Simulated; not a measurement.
Computed with an electronic-structure code on PBE0-D4/def2-TZVP structures; ΔE is electronic, products minus reactants. CBS: MP2 limit from def2 TZ/QZ plus the TZ coupled-cluster correction, frozen cores. For Ge outer-core shells are correlated without core-valence functions, which leaves a few kJ/mol of doubt a bond. Scalar relativity is left out up to krypton. One conformer a species, not always the lowest.

Consider the substitution at a C–C bond: `C[CH]1[SiH2][GeH2]1` + `C[O][Ge]([OH])([O]C)[O]C` → `C[O][Ge]([O]C)([O]C)[O]C` + `[CH2]1[SiH2][GeH2]1`.

```
                   species  HF/def2-QZVPP energy (Eh)
     `C[CH]1[SiH2][GeH2]1`                -2444.73083
`C[O][Ge]([OH])([O]C)[O]C`                -2494.56958
`C[O][Ge]([O]C)([O]C)[O]C`                -2533.60118
     `[CH2]1[SiH2][GeH2]1`                -2405.68583
```

(1) Work out ΔE.

Largest T1 diagnostic among the species: 0.012.

Results:

(1) ΔE = (-2533.60118) + (-2405.68583) − (-2444.73083) − (-2494.56958) = 0.01340 Eh = +8.4 kcal/mol. CCSD(T)/CBS gives +11.7 kcal/mol.

In def2-TZVPP, CCSD(T) changes the Hartree–Fock value by +2.6 kcal/mol (the triples alone add +0.2 kcal/mol) and MP2 changes it by +4.2 kcal/mol.

Wall-clock time of a run on species here: PBE0-D4/def2-TZVP vibrational analysis, 2 min. It ran on 4 threads (processor not recorded). Development build of the program.
